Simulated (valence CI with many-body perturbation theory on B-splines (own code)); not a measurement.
**E1 transitions of Ts⁸⁶⁺**

Level of theory: relativistic CI+MBPT: three valence electrons over a frozen Dirac-Fock core [Ar] 3d10, a basis of 11 s, 11 p, 10 d, 8 f, 5 g, 2 h functions for each j, with the one-electron correlation potential Σ1 (screened to all orders), the two-electron term Σ2, the three-electron term Σ3, Breit, model QED; selected single and double excitations, second order for the rest, scaled by the run's own slope (own B-spline code, finite nucleus).

The last digits are not significant, and no measured levels were compared; by estimate large intervals hold to a few tenths of a per cent, small ones and those within an open d or f shell to about a per cent. The list stops below the first excitations out of the core. The start configuration was taken from a lighter ion of the sequence.

Lines 201 to 250 of 523 in falling wavelength, among levels below 3459.0 eV, chosen from the strongest by gf and those to the six lowest levels. Wavelengths and rates use the calculated energies. Electric multipoles are in the length gauge, E1 and E2 with the static RPA response of the core. Weak lines are less certain than strong ones. Lines between different terms over intervals too small for the method are left out, as are lines whose strength nearly cancels. The highest levels of a list are the least certain.

Levels are named by their leading jj configuration (3d3/2^4 stands for four electrons in 3d with j = 3/2), which in mixed levels can hold well under half, so a name can repeat and another be missing. Letters in brackets count levels of one name in rising energy.

```tsv
λ vac (Å)	Upper	Lower	A (s⁻¹)	log gf	Branch %
24.58	(4s 4p1/2 4d5/2) J=5/2 [a]	(4s 4p1/2 4p3/2) J=3/2 [b]	3.11e+10	-1.77	1.1
24.24	(4s 4p3/2 4d5/2) J=3/2 [a]	(4s 4p3/2^2) J=3/2	1.20e+12	-0.37	12.4
24.02	(4s 4p3/2 4d5/2) J=3/2 [a]	(4s 4p3/2^2) J=1/2	3.48e+11	-0.92	3.6
23.63	(4s 4p1/2 4d5/2) J=5/2 [a]	(4s 4p1/2 4p3/2) J=5/2	7.94e+10	-1.40	2.7
23.51	(4s 4p3/2^2) J=5/2	(4s^2 4f7/2) J=7/2	2.71e+08	-3.87	0.0
23.47	(4s 4p1/2 4f5/2) J=5/2 [b]	(4s 4p1/2 4d3/2) J=3/2 [b]	1.42e+12	-0.15	70.1
23.45	(4s 4p1/2 4f5/2) J=3/2	(4s 4p1/2 4d3/2) J=3/2 [b]	3.92e+11	-0.89	16.2
23.45	(4s 4p1/2 4d5/2) J=3/2	(4s 4p1/2 4p3/2) J=1/2	2.21e+12	-0.14	50.4
23.42	(4s 4p1/2 4d5/2) J=5/2 [b]	(4s 4p1/2 4p3/2) J=3/2 [b]	2.25e+12	0.05	77.6
23.32	(4s 4p3/2 4d5/2) J=1/2	(4s 4p3/2^2) J=3/2	2.60e+11	-1.37	5.5
23.31	(4s 4p1/2 4d5/2) J=3/2	(4s 4p1/2 4p3/2) J=3/2 [b]	6.37e+11	-0.68	14.5
23.25	(4s 4p1/2 4f5/2) J=5/2 [a]	(4s 4p1/2 4d3/2) J=5/2	5.97e+10	-1.54	2.8
23.22	(4s 4p1/2 4f5/2) J=3/2	(4s 4p1/2 4d3/2) J=1/2	1.49e+12	-0.32	61.9
23.20	(4p1/2^2 4d5/2) J=5/2	(4p1/2^2 4p3/2) J=3/2	2.52e+12	0.09	87.3
23.16	(4s 4p3/2 4d5/2) J=5/2 [a]	(4s 4p3/2^2) J=5/2	2.14e+12	0.01	17.6
23.14	(4s^2 4f5/2) J=5/2	(4s^2 4d3/2) J=3/2	1.77e+12	-0.07	91.9
23.12	(4s 4p3/2 4d5/2) J=1/2	(4s 4p3/2^2) J=1/2	3.13e+12	-0.30	66.2
23.04	(4s 4p3/2 4d5/2) J=3/2 [b]	(4s 4p3/2^2) J=3/2	4.27e+11	-0.87	0.8
23.00	(4s 4p1/2 4d5/2) J=7/2	(4s 4p1/2 4p3/2) J=5/2	2.59e+12	0.21	97.8
22.95	(4s^2 4d5/2) J=5/2	(4s^2 4p3/2) J=3/2	3.04e+12	0.16	100.0
22.88	(4s 4p1/2 4d5/2) J=5/2 [a]	(4s 4p1/2 4p3/2) J=3/2 [a]	2.83e+12	0.12	95.8
22.84	(4s 4p3/2 4d5/2) J=3/2 [b]	(4s 4p3/2^2) J=1/2	2.48e+12	-0.11	4.4
22.81	(4s 4p3/2 4d5/2) J=5/2 [b]	(4s 4p3/2^2) J=3/2	4.92e+12	0.36	8.9
22.79	(4s 4p3/2 4d5/2) J=7/2 [a]	(4s 4p3/2^2) J=5/2	2.74e+12	0.23	31.1
22.66	(4s 4p3/2 4d5/2) J=3/2 [a]	(4s 4p3/2^2) J=5/2	4.47e+11	-0.86	4.6
22.63	(4p1/2^2 4f5/2) J=5/2	(4p1/2^2 4d3/2) J=3/2	2.02e+12	-0.03	84.3
22.60	(4p1/2 4p3/2^2) J=3/2	(4s 4p1/2 4f7/2) J=5/2	2.68e+08	-4.09	0.0
22.60	(4s 4p1/2 4f5/2) J=7/2	(4s 4p1/2 4d3/2) J=5/2	1.87e+12	0.06	95.2
22.56	(4s 4p1/2 4d5/2) J=5/2 [b]	(4s 4p1/2 4p3/2) J=5/2	5.07e+11	-0.63	17.5
22.51	(4s 4p1/2 4f5/2) J=5/2 [a]	(4s 4p1/2 4d3/2) J=3/2 [a]	1.94e+12	-0.05	91.4
22.45	(4s 4p1/2 4d5/2) J=3/2	(4s 4p1/2 4p3/2) J=5/2	5.50e+10	-1.78	1.3
22.37	(4p1/2 4p3/2^2) J=5/2	(4s 4p1/2 4f7/2) J=7/2 [b]	2.44e+08	-3.96	0.0
22.22	(4s 4p3/2 4d5/2) J=7/2 [b]	(4s 4p3/2^2) J=5/2	2.28e+12	0.13	4.2
22.22	(4s 4p1/2 4f5/2) J=5/2 [b]	(4s 4p1/2 4d3/2) J=5/2	3.65e+11	-0.79	18.0
22.20	(4s 4p1/2 4f5/2) J=3/2	(4s 4p1/2 4d3/2) J=5/2	3.80e+10	-1.95	1.6
21.87	(4s 4p1/2 4d5/2) J=5/2 [b]	(4s 4p1/2 4p3/2) J=3/2 [a]	1.56e+10	-2.17	0.5
21.77	(4s 4p1/2 4d5/2) J=3/2	(4s 4p1/2 4p3/2) J=3/2 [a]	2.10e+11	-1.22	4.8
21.60	(4s 4p3/2 4d5/2) J=3/2 [b]	(4s 4p3/2^2) J=5/2	1.06e+11	-1.53	0.2
21.55	(4s 4p1/2 4f5/2) J=5/2 [b]	(4s 4p1/2 4d3/2) J=3/2 [a]	5.25e+10	-1.66	2.6
21.52	(4s 4p1/2 4f5/2) J=3/2	(4s 4p1/2 4d3/2) J=3/2 [a]	2.04e+11	-1.25	8.5
21.40	(4s 4p3/2 4d5/2) J=5/2 [b]	(4s 4p3/2^2) J=5/2	1.54e+11	-1.20	0.3
20.74	(4s 4p3/2^2) J=5/2	(4s^2 4f5/2) J=5/2	2.40e+08	-4.03	0.0
20.63	(4s 4p1/2 4f7/2) J=5/2	(4s 4p1/2 4d3/2) J=3/2 [b]	3.46e+08	-3.88	0.0
20.50	(4s 4p1/2 4f5/2) J=5/2 [a]	(4p1/2^2 4p3/2) J=3/2	2.31e+10	-2.06	1.1
20.40	(4s 4p1/2 4f7/2) J=7/2 [a]	(4s 4p1/2 4d3/2) J=5/2	4.98e+08	-3.60	0.1
19.75	(4s 4p1/2 4f7/2) J=7/2 [b]	(4s 4p1/2 4d3/2) J=5/2	2.39e+08	-3.95	0.0
19.70	(4p1/2 4p3/2 4d3/2) J=7/2	(4p1/2^2 4f7/2) J=7/2	1.29e+08	-4.22	0.0
19.70	(4s 4p1/2 4f5/2) J=5/2 [b]	(4p1/2^2 4p3/2) J=3/2	4.27e+10	-1.83	2.1
19.68	(4s 4p1/2 4f5/2) J=3/2	(4p1/2^2 4p3/2) J=3/2	5.48e+09	-2.89	0.2
19.65	(4s 4p1/2 4f7/2) J=5/2	(4s 4p1/2 4d3/2) J=5/2	1.38e+08	-4.32	0.0
```

Time and hardware: the calculation behind this took 67 s on one thread of Arm Neoverse V1. The host was shared with other jobs.
